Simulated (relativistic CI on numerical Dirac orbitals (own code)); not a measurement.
Ra LVI: q coefficients and field-shift factors

Calculated at this level of theory: Dirac-Coulomb-Breit CI, separate exchange-only KLI orbitals for each configuration, derivatives by finite differences, unscaled Slater integrals, QED left out (own radial code, finite nucleus).

CI space (outside the closed core [Ar] 3d10): 4s2.4p3, 4s.4p4, 4s2.4p2.4d, 4p5, 4s2.4p.4d2, 4s2.4p2.4f, 4s.4p3.4d, 4s2.4p.4f2. Levels of other configurations are missing.

With x = (α/α₀)² − 1 an excitation energy changes as ω = ω₀ + qx; K = 2q/ω₀ is the relative enhancement. Terms are leading LS components, so labels can repeat. The field-shift factor is F = δν/δ⟨r²⟩ for the transition from the lowest level.

Lowest level 4s2.4p3 2P°_3/2.

```csv
Level,ω₀ (cm⁻¹),q (cm⁻¹),K,F (GHz/fm²)
4s2.4p2.4d 2D_3/2,1682327,95600,0.114,40.2
4s2.4p3 4S°_3/2,1889223,2.621e+06,2.77,-957
4s2.4p3 2D°_5/2,1945918,2.617e+06,2.69,-959
4s2.4p3 2P°_1/2,2018820,2.622e+06,2.6,-957
4s2.4p2.4d 2D_5/2,2167236,547400,0.505,4.78
4s.4p4 4P_5/2,3035918,2.876e+06,1.89,-9020
4s.4p4 2S_1/2,3204007,2.897e+06,1.81,-8850
4s.4p4 2P_3/2,3221969,2.877e+06,1.79,-8400
4s2.4p2.4d 4F_5/2,3564329,2.711e+06,1.52,-899
4s2.4p2.4d 4D_1/2,3572762,2.716e+06,1.52,-916
4s2.4p2.4d 4F_3/2,3574143,2.721e+06,1.52,-1040
4s2.4p2.4d 2G_7/2,3624231,2.712e+06,1.5,-883
4s2.4p2.4d 2D_5/2,3791800,2.721e+06,1.44,-1020
```

At this charge energies of transitions that change n are usually good to better than 1 %, and those within a shell (Δn = 0) to a few per cent.
